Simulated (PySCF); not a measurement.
**Ionisation energy of Cf⁷⁵⁺ by level of theory**

Cf⁷⁵⁺ [Ar] 3d5 (6S) → Cf⁷⁶⁺ [Ar] 3d4 (5D), as a difference of total energies. All numbers are calculated (PySCF 2.14, the spin-free X2C one-electron Hamiltonian (Gaussian nucleus), in an even-tempered Gaussian basis (17 s from 25 bohr⁻², ratio 2.5; 13 p from 33 bohr⁻², ratio 2.5; 7 d from 33 bohr⁻², ratio 2.5; 4 f from 120 bohr⁻², ratio 2.7; 3 g from 180 bohr⁻², ratio 2.7)). Correlated levels: outer shells: [Ne] frozen; virtual orbitals above 40 to 60 times the deepest correlated orbital energy dropped. The calculations carry no spin-orbit coupling.

```
                method  ionisation energy (eV)
                   UHF                  9815.6
                   LDA                  9808.1
                   PBE                  9807.7
                  PBE0                  9810.2
                r2SCAN                  9811.5
                  BLYP                  9807.7
             BHandHLYP                  9812.4
    MP2 (outer shells)                  9815.9
SCS-MP2 (outer shells)                  9815.3
```

Spin-orbit coupling is strong in these open shells (close to jj coupling). The scalar numbers leave it out and a first-order estimate fails, so it can dominate the gap to the real levels.

Breit and QED terms and the two-electron picture change are absent.

For comparison: 9660 ± 100 eV (theoretical estimate listed by NIST; NIST Atomic Spectra Database, ionization energies).
